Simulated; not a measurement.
Values are calculated unless marked as measured or tabulated.
Species: Tl I. Configuration: [Xe] 4f14 5d9.75 6s2 6p1.25 (fractional occupations, a model configuration).

Code: a radial shooting solver on a logarithmic mesh with Libxc functionals. Model: scalar-relativistic Kohn-Sham, PBEsol, spin-polarised, spherical densities, point nucleus; open shells are filled with parallel spins first (spin-orbit coupling, left out, can overturn this in heavy ions).

Energy parts (eV):
| part | energy |
|---|---|
| total | -550768.14 |
| kinetic | 620522.63 |
| electron-nucleus | -1373840.93 |
| Hartree | 212694.07 |
| exchange-correlation | -10143.91 |

Orbitals (lengths in bohr, moments of r in powers of bohr; r(90%) holds 90 % of the orbital's charge):
| orbital | occ. | eigenvalue (eV) | r(90%) | <r^4> | <r> | <1/r> |
|---|---|---|---|---|---|---|
| 1s up | 1 | -85610.43 | 0.0299 | 3.754e-07 | 0.01631 | 99.51 |
| 1s down | 1 | -85610.42 | 0.0299 | 3.754e-07 | 0.01631 | 99.51 |
| 2s up | 1 | -15244.12 | 0.107 | 0.00005448 | 0.06875 | 23.35 |
| 2s down | 1 | -15244.10 | 0.107 | 0.00005448 | 0.06875 | 23.35 |
| 2p up | 3 | -13110.64 | 0.102 | 0.00004490 | 0.06236 | 20.59 |
| 2p down | 3 | -13110.62 | 0.102 | 0.00004490 | 0.06236 | 20.59 |
| 3s up | 1 | -3639.492 | 0.260 | 0.001960 | 0.1776 | 8.652 |
| 3s down | 1 | -3639.477 | 0.260 | 0.001960 | 0.1776 | 8.652 |
| 3p up | 3 | -3025.629 | 0.268 | 0.002178 | 0.1793 | 7.848 |
| 3p down | 3 | -3025.613 | 0.268 | 0.002178 | 0.1793 | 7.848 |
| 3d up | 5 | -2390.058 | 0.252 | 0.001672 | 0.1625 | 7.373 |
| 3d down | 5 | -2390.037 | 0.252 | 0.001672 | 0.1625 | 7.373 |
| 4s up | 1 | -813.0020 | 0.561 | 0.04319 | 0.3917 | 3.721 |
| 4s down | 1 | -812.9732 | 0.561 | 0.04319 | 0.3917 | 3.721 |
| 4p up | 3 | -611.8135 | 0.605 | 0.05801 | 0.4177 | 3.349 |
| 4p down | 3 | -611.7848 | 0.605 | 0.05800 | 0.4177 | 3.349 |
| 4d up | 5 | -376.2166 | 0.655 | 0.07874 | 0.4399 | 3.008 |
| 4d down | 5 | -376.1833 | 0.655 | 0.07872 | 0.4399 | 3.008 |
| 5s up | 1 | -132.4056 | 1.25 | 1.070 | 0.8763 | 1.553 |
| 5s down | 1 | -132.2568 | 1.25 | 1.069 | 0.8761 | 1.554 |
| 4f up | 7 | -115.4457 | 0.745 | 0.1373 | 0.4677 | 2.605 |
| 4f down | 7 | -115.4034 | 0.745 | 0.1371 | 0.4676 | 2.605 |
| 5p up | 3 | -77.4040 | 1.46 | 1.964 | 1.006 | 1.324 |
| 5p down | 3 | -77.2315 | 1.45 | 1.958 | 1.006 | 1.325 |
| 5d up | 5 | -16.6285 | 2.13 | 9.279 | 1.384 | 0.9529 |
| 5d down | 4.75 | -16.3527 | 2.11 | 8.932 | 1.376 | 0.9569 |
| 6s up | 1 | -10.4197 | 3.64 | 75.59 | 2.454 | 0.5198 |
| 6s down | 1 | -9.7116 | 3.60 | 72.92 | 2.429 | 0.5263 |
| 6p up | 1.25 | -2.9854 | 5.60 | 434.7 | 3.633 | 0.3483 |
| 6p down | 0 | -2.1178 | 5.69 | 469.9 | 3.666 | 0.3477 |

The highest occupied level is 6p up at -2.985 eV. The density falls to 0.001 e/bohr^3 at r = 4.65 bohr.

Cost: the run behind this needed 0.32 s on one thread (processor not recorded).
